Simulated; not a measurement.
Values are calculated unless marked as measured or tabulated.
Species: Th III. Configuration: [Rn] 5f1 6d1 (the NIST ground configuration).

Code: a radial shooting solver on a logarithmic mesh with Libxc functionals. Model: Dirac Kohn-Sham, PBE, spin-unpolarised, spherical densities, point nucleus; open shells are shared between the two j in proportion to 2j + 1.

Energy parts (hartree):
part                       energy
total                 -26535.8474
kinetic                32188.2067
electron-nucleus      -68165.8181
Hartree                 9901.2119
exchange-correlation    -459.4479

Orbitals (lengths in bohr, moments of r in powers of bohr):
[
 {"orbital": "1s1/2", "occ.": "2", "eigenvalue (hartree)": "-4036.023", "<1/r>": "118.3"},
 {"orbital": "2s1/2", "occ.": "2", "eigenvalue (hartree)": "-747.8098", "<1/r>": "29.75"},
 {"orbital": "2p1/2", "occ.": "2", "eigenvalue (hartree)": "-720.4051", "<1/r>": "29.64"},
 {"orbital": "2p3/2", "occ.": "4", "eigenvalue (hartree)": "-594.1729", "<1/r>": "22.21"},
 {"orbital": "3s1/2", "occ.": "2", "eigenvalue (hartree)": "-187.5959", "<1/r>": "10.84"},
 {"orbital": "3p1/2", "occ.": "2", "eigenvalue (hartree)": "-175.1896", "<1/r>": "10.74"},
 {"orbital": "3p3/2", "occ.": "4", "eigenvalue (hartree)": "-146.2755", "<1/r>": "8.775"},
 {"orbital": "3d3/2", "occ.": "4", "eigenvalue (hartree)": "-126.5474", "<1/r>": "8.678"},
 {"orbital": "3d5/2", "occ.": "6", "eigenvalue (hartree)": "-120.6178", "<1/r>": "8.274"},
 {"orbital": "4s1/2", "occ.": "2", "eigenvalue (hartree)": "-47.38254", "<1/r>": "4.639"},
 {"orbital": "4p1/2", "occ.": "2", "eigenvalue (hartree)": "-41.83929", "<1/r>": "4.525"},
 {"orbital": "4p3/2", "occ.": "4", "eigenvalue (hartree)": "-34.38835", "<1/r>": "3.850"},
 {"orbital": "4d3/2", "occ.": "4", "eigenvalue (hartree)": "-25.53483", "<1/r>": "3.667"},
 {"orbital": "4d5/2", "occ.": "6", "eigenvalue (hartree)": "-24.15760", "<1/r>": "3.526"},
 {"orbital": "4f5/2", "occ.": "6", "eigenvalue (hartree)": "-12.54521", "<1/r>": "3.248"},
 {"orbital": "4f7/2", "occ.": "8", "eigenvalue (hartree)": "-12.19417", "<1/r>": "3.194"},
 {"orbital": "5s1/2", "occ.": "2", "eigenvalue (hartree)": "-10.66576", "<1/r>": "2.036"},
 {"orbital": "5p1/2", "occ.": "2", "eigenvalue (hartree)": "-8.56009", "<1/r>": "1.922"},
 {"orbital": "5p3/2", "occ.": "4", "eigenvalue (hartree)": "-6.85711", "<1/r>": "1.675"},
 {"orbital": "5d3/2", "occ.": "4", "eigenvalue (hartree)": "-3.78882", "<1/r>": "1.448"},
 {"orbital": "5d5/2", "occ.": "6", "eigenvalue (hartree)": "-3.53970", "<1/r>": "1.396"},
 {"orbital": "6s1/2", "occ.": "2", "eigenvalue (hartree)": "-2.04603", "<1/r>": "0.8534"},
 {"orbital": "6p1/2", "occ.": "2", "eigenvalue (hartree)": "-1.45215", "<1/r>": "0.7528"},
 {"orbital": "6p3/2", "occ.": "4", "eigenvalue (hartree)": "-1.17591", "<1/r>": "0.6545"},
 {"orbital": "6d3/2", "occ.": "0.4", "eigenvalue (hartree)": "-0.51707", "<1/r>": "0.4496"},
 {"orbital": "5f5/2", "occ.": "0.428571", "eigenvalue (hartree)": "-0.51077", "<1/r>": "0.8221"},
 {"orbital": "6d5/2", "occ.": "0.6", "eigenvalue (hartree)": "-0.49514", "<1/r>": "0.4325"},
 {"orbital": "5f7/2", "occ.": "0.571429", "eigenvalue (hartree)": "-0.48877", "<1/r>": "0.7998"}
]

The highest occupied level is 5f7/2 at -13.300 eV. Summed over all electrons, <r^2> = 63.01 bohr^2, which gives a Langevin (diamagnetic) susceptibility term of -49.9 x 10^-6 cm^3/mol. The density falls to 0.001 e/bohr^3 at r = 4.15 bohr.

Run time: the calculation behind this took 0.22 s (wall time) on one thread (processor not recorded).
